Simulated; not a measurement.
I2+, 51 electrons, occupied as [Kr] 4d10 5s2 5p2 6s1 (not the ground configuration).

Calculated with a radial shooting solver on a logarithmic mesh with Libxc functionals: Dirac Kohn-Sham, PBE, spin-unpolarised, spherical densities, finite nucleus; open shells fill j = l - 1/2 first; Fermi nuclear charge, rms radius 4.75 fm.

Energy parts (hartree):
total: -7117.19708
kinetic: 7543.65381
electron-nucleus: -17251.68778
Hartree: 2771.60650
exchange-correlation: -180.76960

Orbitals (lengths in bohr, moments of r in powers of bohr):
[
 {"orbital": "1s1/2", "occ.": "2", "eigenvalue (hartree)": "-1212.120", "<1/r>": "56.84", "<r^4>": "2.642e-06", "small-component weight": "3.81e-02"},
 {"orbital": "2s1/2", "occ.": "2", "eigenvalue (hartree)": "-187.9946", "<1/r>": "13.26", "<r^4>": "0.0004493", "small-component weight": "8.15e-03"},
 {"orbital": "2p1/2", "occ.": "2", "eigenvalue (hartree)": "-176.4472", "<1/r>": "13.25", "<r^4>": "0.0002869", "small-component weight": "8.18e-03"},
 {"orbital": "2p3/2", "occ.": "4", "eigenvalue (hartree)": "-165.4687", "<1/r>": "12.22", "<r^4>": "0.0003443", "small-component weight": "7.76e-03"},
 {"orbital": "3s1/2", "occ.": "2", "eigenvalue (hartree)": "-38.67744", "<1/r>": "4.730", "<r^4>": "0.01933", "small-component weight": "2.41e-03"},
 {"orbital": "3p1/2", "occ.": "2", "eigenvalue (hartree)": "-33.90206", "<1/r>": "4.641", "<r^4>": "0.01843", "small-component weight": "2.35e-03"},
 {"orbital": "3p3/2", "occ.": "4", "eigenvalue (hartree)": "-31.83594", "<1/r>": "4.387", "<r^4>": "0.02122", "small-component weight": "2.24e-03"},
 {"orbital": "3d3/2", "occ.": "4", "eigenvalue (hartree)": "-23.42172", "<1/r>": "4.241", "<r^4>": "0.01730", "small-component weight": "2.12e-03"},
 {"orbital": "3d5/2", "occ.": "6", "eigenvalue (hartree)": "-22.98726", "<1/r>": "4.176", "<r^4>": "0.01808", "small-component weight": "2.09e-03"},
 {"orbital": "4s1/2", "occ.": "2", "eigenvalue (hartree)": "-7.54055", "<1/r>": "1.901", "<r^4>": "0.5627", "small-component weight": "6.90e-04"},
 {"orbital": "4p1/2", "occ.": "2", "eigenvalue (hartree)": "-5.87353", "<1/r>": "1.791", "<r^4>": "0.7027", "small-component weight": "6.28e-04"},
 {"orbital": "4p3/2", "occ.": "4", "eigenvalue (hartree)": "-5.47082", "<1/r>": "1.709", "<r^4>": "0.8108", "small-component weight": "5.92e-04"},
 {"orbital": "4d3/2", "occ.": "4", "eigenvalue (hartree)": "-2.78913", "<1/r>": "1.459", "<r^4>": "1.593", "small-component weight": "4.52e-04"},
 {"orbital": "4d5/2", "occ.": "6", "eigenvalue (hartree)": "-2.72574", "<1/r>": "1.438", "<r^4>": "1.673", "small-component weight": "4.42e-04"},
 {"orbital": "5s1/2", "occ.": "2", "eigenvalue (hartree)": "-1.44840", "<1/r>": "0.7104", "<r^4>": "21.42", "small-component weight": "1.34e-04"},
 {"orbital": "5p1/2", "occ.": "2", "eigenvalue (hartree)": "-1.04497", "<1/r>": "0.6175", "<r^4>": "37.52", "small-component weight": "1.04e-04"},
 {"orbital": "5p3/2", "occ.": "0", "eigenvalue (hartree)": "-0.99373", "<1/r>": "0.5931", "<r^4>": "43.13", "small-component weight": "9.77e-05"},
 {"orbital": "5d3/2", "occ.": "0", "eigenvalue (hartree)": "-0.48534", "<1/r>": "0.4046", "<r^4>": "202.3", "small-component weight": "4.85e-05"},
 {"orbital": "5d5/2", "occ.": "0", "eigenvalue (hartree)": "-0.48054", "<1/r>": "0.4005", "<r^4>": "209.7", "small-component weight": "4.77e-05"},
 {"orbital": "6s1/2", "occ.": "1", "eigenvalue (hartree)": "-0.46801", "<1/r>": "0.3038", "<r^4>": "548.2", "small-component weight": "3.24e-05"},
 {"orbital": "6p1/2", "occ.": "0", "eigenvalue (hartree)": "-0.36439", "<1/r>": "0.2644", "<r^4>": "972.7", "small-component weight": "2.59e-05"},
 {"orbital": "6p3/2", "occ.": "0", "eigenvalue (hartree)": "-0.35371", "<1/r>": "0.2579", "<r^4>": "1069", "small-component weight": "2.51e-05"}
]

The highest occupied level is 6s1/2 at -12.735 eV. The configuration is held as typed, so some empty levels lie below it. The electron density at the nucleus is 2.491e+05 e/bohr^3. The density falls to 0.001 e/bohr^3 at r = 4.78 bohr.

The run behind this took 0.19 s on one thread (processor not recorded).
